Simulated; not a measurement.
Calculated with an electronic-structure code (gas phase, PBE0-D4/def2-TZVP geometries, no zero-point term in ΔE). CCSD(T)/CBS is the MP2 limit (def2-TZVPP, def2-QZVPP) plus CCSD(T) − MP2 in def2-TZVPP, frozen cores. This one scheme is used for every species. DFT in def2-TZVPP. HSE06 is defined as in plane-wave codes. For Ge, Se outer-core shells are correlated without core-valence functions, which leaves a few kJ/mol of doubt a bond. Scalar relativity is left out up to krypton. Each species was taken in one conformer, which may not be the lowest.

`[CH3][GeH]([F])[SeH]` + `N=C=O` → `[CH3][GeH]([F])[N]=C=O` + H₂Se  (ligand exchange at a Ge–Se bond)

`[CH3][GeH]([F])[SeH]`:

Z-matrix (Å, degrees):
```
C
Ge 1 1.935
H 1 1.090 2 110.1
H 1 1.090 2 109.5 3 120.1
H 1 1.091 2 109.4 3 -120.4
F 2 1.746 1 105.5 3 178.7
Se 2 2.341 1 113.1 3 -62.4
H 2 1.535 1 116.4 3 62.2
H 7 1.469 2 92.4 1 -37.2
```

`N=C=O`:

```xyz
4

N    -0.245   -0.695   -0.209
C     0.123    0.300    0.369
O     0.461    1.182    1.044
H    -0.339   -0.788   -1.205
```

`[CH3][GeH]([F])[N]=C=O`:

Cartesian coordinates in Å:
```
C 1.502 0.805 0.279
Ge 0.146 -0.555 0.332
F -0.652 -0.473 1.874
N -1.130 -0.150 -0.909
C -2.297 -0.340 -1.126
O -3.418 -0.479 -1.401
H 1.971 0.824 -0.706
H 1.042 1.774 0.474
H 2.262 0.608 1.035
H 0.573 -2.015 0.147
```

H₂Se:

Cartesian coordinates in Å:
```
Se -0.084 0.547 -0.403
H 1.082 -0.182 0.109
H -0.998 -0.365 0.293
```

```csv
level,ΔE (eV)
LDA (SPW92),0.17
HSE06-D4,0.15
B2PLYP,0.05
r2SCAN0,0.10
```

Q: What does CCSD(T)/CBS give? (An estimate is asked.)

A: Computed: +0.07 eV. The listed levels differ from it by 0.10, 0.08, -0.02, 0.03 eV.

Largest T1 diagnostic among the species: 0.018.

From r2SCAN to r2SCAN0 (25 % exact exchange), in def2-TZVPP and without D4, ΔE moves by −0.03 eV. In def2-TZVPP, CCSD(T) changes the Hartree–Fock value by +0.12 eV (the triples alone add +0.02 eV) and MP2 changes it by +0.14 eV. Leaving LDA and LC-ωPBE aside and taking each functional with its dispersion term where it has one, the values, not all of them listed here, spread over 0.18 eV, from CAM-B3LYP-D4 to PBE-D4.

CCSD(T)/CBS has its own doubt, a few kJ/mol and more with outer-core shells, so smaller differences from it don't rank the levels.

Wall times of runs on species here (3 to 10 atoms): LC-wPBE/def2-TZVPP single point, 0.72 s on 2 threads; PBE0-D4/def2-TZVPP single point (4 runs), 0.56 to 3.9 s each on 2 to 4 threads; B3LYP-D4/def2-TZVPP single point (4 runs), 0.81 to 5.5 s each on 2 to 4 threads; CCSD(T)/def2-QZVPP single point (2 runs), 7.5 to 28 s each on 2 threads; MP2/def2-QZVPP single point (2 runs), 29 to 30 s each on 4 threads; CCSD(T)/def2-TZVPP single point (4 runs), 1.4 s to 6.2 min each on 2 to 4 threads. They ran on various AMD EPYC and Arm Neoverse processors (where recorded). Some hosts were shared, so the times are rough. The program was a development build.
